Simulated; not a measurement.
Reaction (ligand exchange at a B–N bond): `CBNC[SiH3]` + `O=CO` → `CBOC=O` + `NC[SiH3]`

Calculated with an electronic-structure code (gas phase, PBE0-D4/def2-TZVP geometries, no zero-point term in ΔE). CBS: MP2 limit from def2 TZ/QZ plus the TZ coupled-cluster correction, frozen cores. This one scheme is used for every species. Functionals use def2-TZVPP. B3LYP here is the variant with VWN-RPA as its local correlation; programs differ in this. One conformer a species, not always the lowest.

| level | ΔE (kcal/mol) | difference from CCSD(T)/CBS |
| --- | --- | --- |
| PBE-D4 | 11.8 | 2.8 |
| B3LYP-D4 | 9.8 | 0.8 |
| ωB97X-V | 8.9 | -0.1 |
| ωB97M-V | 9.3 | 0.3 |
| B2PLYP | 9.1 | 0.1 |
| PBE | 11.3 | 2.3 |
| B3LYP | 9.0 | 0.0 |
| HF/def2-TZVPP | 5.1 | -3.9 |
| MP2/def2-TZVPP | 9.8 | 0.8 |
| CCSD(T)/def2-TZVPP | 9.2 | 0.2 |
| HF/def2-QZVPP | 4.8 | -4.2 |
| MP2/def2-QZVPP | 9.6 | 0.6 |
| SCS-MP2/def2-QZVPP | 8.7 | -0.3 |
| HF/CBS(def2) | 4.8 | -4.2 |
| MP2/CBS(def2) | 9.6 | 0.6 |
| CCSD/CBS(def2) | 8.4 | -0.6 |
| CCSD(T)/CBS | 9.0 | 0 |

Largest T1 diagnostic among the species: 0.016.

In def2-TZVPP, CCSD(T) changes the Hartree–Fock value by +4.1 kcal/mol (the triples alone add +0.6 kcal/mol) and MP2 changes it by +4.8 kcal/mol. The D4 term adds +0.8 kcal/mol with B3LYP and +0.5 kcal/mol with PBE0; it sums over pairs of atoms, weighted by their polarisabilities, and B3LYP, whose exchange is more repulsive, gets the larger term.

CCSD(T)/CBS has its own doubt, a few kJ/mol and more with outer-core shells, so smaller differences from it don't rank the levels.

Wall times of runs on species here (5 to 15 atoms): PBE-D4/def2-TZVPP single point (4 runs), 1.4 to 2.1 s each on 2 to 4 threads; wB97X-V/def2-TZVPP single point (4 runs), 3.2 to 6.5 s each on 2 to 4 threads; MP2/def2-QZVPP single point (3 runs), 14 to 23 s each on 2 to 4 threads; CCSD(T)/def2-QZVPP single point, 8 min on 2 threads. They ran on various AMD EPYC, Arm Neoverse and Intel Xeon processors. The hosts were shared, so the times are rough. The program was a development build.
